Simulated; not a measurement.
## Nudged elastic band run: C2H5BOS

The input (input.yaml):

```yaml
crystal:
  periodic: [false, false, false]
  atoms:
    - { symbol: C, position_ang: [-0.828195, -1.030054, -1.974152] }
    - { symbol: C, position_ang: [-0.567349, -0.526163, -0.781035] }
    - { symbol: S, position_ang: [0.960944, 0.278656, -0.382597] }
    - { symbol: B, position_ang: [0.720528, 0.76047, 1.351613] }
    - { symbol: O, position_ang: [1.727309, 1.407543, 1.957705] }
    - { symbol: H, position_ang: [-1.776825, -1.513803, -2.168509] }
    - { symbol: H, position_ang: [-0.118564, -0.981314, -2.79093] }
    - { symbol: H, position_ang: [-1.29588, -0.588958, 0.017812] }
    - { symbol: H, position_ang: [-0.306499, 0.500463, 1.915339] }
    - { symbol: H, position_ang: [1.56763, 1.642059, 2.857755] }
basis:
  gaussian: { orbitals: def2-SVP }
hamiltonian:
  xc: hf
neb:
  order_check: false
  images: 5
  f_tol: 0.05
  max_iterations: 60
  initial_path: idpp
  final_atoms:
    - { symbol: C, position_ang: [-0.73737535, -0.98465289, -1.95711674] }
    - { symbol: C, position_ang: [-0.58950619, -0.51881938, -0.72999013] }
    - { symbol: S, position_ang: [0.8769523, 0.31090351, -0.17995463] }
    - { symbol: B, position_ang: [0.49442048, 0.72942314, 1.55414413] }
    - { symbol: O, position_ang: [1.38400101, 1.37951956, 2.31794361] }
    - { symbol: H, position_ang: [-1.65346633, -1.4848135, -2.24374163] }
    - { symbol: H, position_ang: [0.03337672, -0.88715604, -2.71163969] }
    - { symbol: H, position_ang: [-1.37368093, -0.62765865, 0.00853305] }
    - { symbol: H, position_ang: [-0.55991208, 0.42480918, 2.02885071] }
    - { symbol: H, position_ang: [2.20828938, 1.60734408, 1.91597233] }
```

Run as:

```bash
$ dft run input.yaml --threads 1 --pin off --max-ram 2048MiB --backend cpu --events-out ev --progress --plain --runs-dir out
```

Output, in part (warnings, iteration lines, the closing report on the highest movable image, with atoms numbered from 0):

```
NEB end point (image 0): max|allowed force component| = 2.591e-3 eV/Å (the criterion of neb.relax_end_points is 1.000e-2)
NEB end point (image 6): max|allowed force component| = 1.212e-2 eV/Å (the criterion of neb.relax_end_points is 1.000e-2)
NEB iter   1: max|band force component| = 1.240e0 eV/Å  barrier→ = 0.7438 eV  barrier← = 0.7432 eV  Δτ_max = 0.1099 Å  (250 SCF iters)
NEB iter   2: max|band force component| = 7.923e-1 eV/Å  barrier→ = 0.6611 eV  barrier← = 0.6605 eV  Δτ_max = 0.0599 Å  (170 SCF iters)
NEB iter   3: max|band force component| = 3.321e-1 eV/Å  barrier→ = 0.6461 eV  barrier← = 0.6455 eV  CI = image 3  Δτ_max = 0.0594 Å  (171 SCF iters)
NEB iter   4: max|band force component| = 5.246e-1 eV/Å  barrier→ = 0.6571 eV  barrier← = 0.6565 eV  CI = image 3  Δτ_max = 0.0299 Å  (170 SCF iters)
NEB iter   5: max|band force component| = 2.171e-1 eV/Å  barrier→ = 0.6469 eV  barrier← = 0.6463 eV  CI = image 3  Δτ_max = 0.0223 Å  (170 SCF iters)
NEB iter   6: max|band force component| = 7.080e-2 eV/Å  barrier→ = 0.6448 eV  barrier← = 0.6443 eV  CI = image 3  Δτ_max = 0.0043 Å  (175 SCF iters)
NEB iter   7: max|band force component| = 3.434e-2 eV/Å  barrier→ = 0.6448 eV  barrier← = 0.6442 eV  CI = image 3  Δτ_max = 0.0000 Å  (320 SCF iters)
Total energy: -15659.91239305 eV, -575.4911657747 hartree
Atom 0 at    -0.721942    -1.005612    -2.036369 Å, force    -0.001688     0.000377     0.000747 eV/Å
Atom 1 at    -0.566835    -0.535714    -0.811018 Å, force     0.003598     0.001961    -0.000334 eV/Å
Atom 2 at     0.898303     0.295981    -0.265337 Å, force    -0.001684    -0.003571    -0.003069 eV/Å
Atom 3 at     0.513462     0.712434     1.474862 Å, force     0.010046     0.015092     0.016061 eV/Å
Atom 4 at     1.416342     1.347304     2.192416 Å, force    -0.000488    -0.013657    -0.012407 eV/Å
Atom 5 at    -1.638181    -1.508295    -2.318601 Å, force    -0.001127     0.000273     0.000574 eV/Å
Atom 6 at     0.045768    -0.909357    -2.794346 Å, force    -0.000777    -0.001491    -0.000207 eV/Å
Atom 7 at    -1.351471    -0.645671    -0.072311 Å, force     0.000581     0.000925    -0.001236 eV/Å
Atom 8 at    -0.555238     0.396781     1.924812 Å, force     0.000928    -0.003475    -0.002996 eV/Å
Atom 9 at     2.042891     1.801049     2.708892 Å, force    -0.009390     0.003565     0.002868 eV/Å
Dipole moment:     0.062554     0.150758     0.361964 e Å
```

The forces met the threshold. A vibrational analysis at the climbing image gives 2 clearly imaginary modes (931i, 548i cm⁻¹): a point of higher order. A lower path may pass nearby, or the ends, which weren't checked, may share the extra mode.

Final band (atoms are numbered from 1 in the order of the input):

| image | path coordinate (Å) | energy (kcal/mol) | angle B4–O5–H10 (°) |
| --- | --- | --- | --- |
| 0 | 0.00 | 0.0 | 115 |
| 1 | 0.31 | 1.1 | 122 |
| 2 | 0.61 | 7.8 | 145 |
| 3 | 0.92 | 14.9 | 179 |
| 4 | 1.23 | 7.6 | 145 |
| 5 | 1.54 | 1.3 | 124 |
| 6 | 1.86 | 0.0 | 117 |

Run time: 100 s on 1 thread of Intel(R) Xeon(R) Processor @ 2.70GHz, with other jobs on the host, peak memory 0.2 GiB.
